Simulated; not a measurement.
Task: Species: neutral berkelium. Configuration: [Rn] 5f9 7s1 6d1 (not the ground configuration). Calculated with a radial shooting solver on a logarithmic mesh with Libxc functionals: scalar-relativistic Kohn-Sham, r2SCAN, spin-unpolarised, spherical densities, finite nucleus; meta-GGA in the generalised Kohn-Sham scheme; Fermi nuclear charge, rms radius 5.82 fm (estimated from 0.836 A^(1/3) + 0.57 fm). Some entries of the table are withheld. Estimate them.

| orbital | occ. | eigenvalue (hartree) | <1/r> (bohr^-1) | r(max) (bohr) |
|---|---|---|---|---|
| 1s | 2 | -4858.328 | 135.3 | 0.007358 |
| 2s | 2 | -928.7131 | 31.95 | 0.04442 |
| 2p | 6 | (1) | 25.86 | 0.03857 |
| 3s | 2 | -239.0109 | (2) | 0.1261 |
| 3p | 6 | -191.6757 | 10.03 | (3) |
| 3d | 10 | -153.7468 | 9.234 | 0.1069 |
| 4s | 2 | -63.05828 | 5.128 | 0.2802 |
| 4p | 6 | -47.58195 | 4.454 | 0.3018 |
| 4d | 10 | -33.06836 | 4.018 | 0.3045 |
| 4f | 14 | -18.13729 | 3.676 | 0.2624 |
| 5s | 2 | -14.32313 | (4) | 0.5756 |
| 5p | 6 | -9.44016 | 2.007 | 0.6412 |
| 5d | 10 | -4.54595 | 1.683 | 0.7169 |
| 6s | 2 | -2.03483 | 0.9914 | 1.216 |
| 6p | 6 | -0.89779 | 0.7663 | 1.472 |
| 7s | 1 | -0.13914 | 0.3027 | 3.431 |
| 5f | 9 | -0.12342 | 1.094 | 0.8950 |
| 6d | 1 | -0.02827 | 0.3374 | 2.428 |

Result: 
(1) 2p eigenvalue (hartree): -756.5985
(2) 3s <1/r> (bohr^-1): 11.73
(3) 3p r(max) (bohr): 0.1302
(4) 5s <1/r> (bohr^-1): 2.341

The calculation behind this took 0.17 s of wall time on one thread (processor not recorded).
